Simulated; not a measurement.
`[CH3][AlH][Se]C` + `C#C[SiH2]S` → `C[Se][SiH2]S` + `C#[C][AlH][CH3]`  (redistribution)

Gas-phase electronic energies from the program, PBE0-D4/def2-TZVP geometries. CCSD(T)/CBS is the MP2 limit (def2-TZVPP, def2-QZVPP) plus CCSD(T) − MP2 in def2-TZVPP, frozen cores. This one scheme is used for every species. For Se outer-core shells are correlated without core-valence functions, which leaves a few kJ/mol of doubt a bond. Scalar relativity is left out up to krypton. Each species was taken in one conformer, which may not be the lowest.

| species | SCS-MP2/def2-TZVPP energy (Eh) |
| --- | --- |
| `[CH3][AlH][Se]C` | -2722.36018 |
| `C#C[SiH2]S` | -765.15831 |
| `C[Se][SiH2]S` | -3128.51109 |
| `C#[C][AlH][CH3]` | -358.99809 |

**Question.** Work out ΔE.

**Answer.** ΔE = (-3128.51109) + (-358.99809) − (-2722.36018) − (-765.15831) = 0.00931 Eh = +24.4 kJ/mol. CCSD(T)/CBS gives +22.5 kJ/mol.

Largest T1 diagnostic among the species: 0.012.

Wall times of runs on species here: PBE0-D4/def2-TZVP vibrational analysis (3 runs), 1.9 to 2.9 min each. They ran on 2 to 4 threads of AMD EPYC 7R13 or Arm Neoverse V1. Shared hosts; development build.
